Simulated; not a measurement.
Results of a calculation; reference values are marked as such.
The mean radii <r> (bohr) of the occupied orbitals of an atom or ion are listed with their occupations. Code: a radial shooting solver on a logarithmic mesh with Libxc functionals. Model: non-relativistic Kohn-Sham, LB94 model potential, spin-polarised, spherical densities, point nucleus.

orbital  occ.      <r>
1s down     1  0.01625
1s up       1  0.01625
2s down     1  0.06796
2s up       1  0.06796
2p down     3  0.05728
2p up       3  0.05728
3s up       1   0.1674
3s down     1   0.1674
3p up       3   0.1586
3p down     3   0.1586
3d up       5   0.1374
3d down     5   0.1374
4s up       1   0.3360
4s down     1   0.3361
4p up       3   0.3319
4p down     3   0.3320
4d up       5   0.3199
4d down     5   0.3200
4f up       1   0.2904

Name the element and its charge. Open shells, if any, are filled with parallel spins first.

Answer. Z = 93, neptunium, charge +46: Np46+ in [Kr] 4d10 4f1. The 1s radius gives Z: for a bare nucleus <r> = 1.5/Z, 0.01613 bohr for Z = 93, and screening makes it slightly larger (0.01625 here). The occupations add up to 47, and the charge is Z minus that.

The calculation behind this took 0.34 s on one thread (processor not recorded).
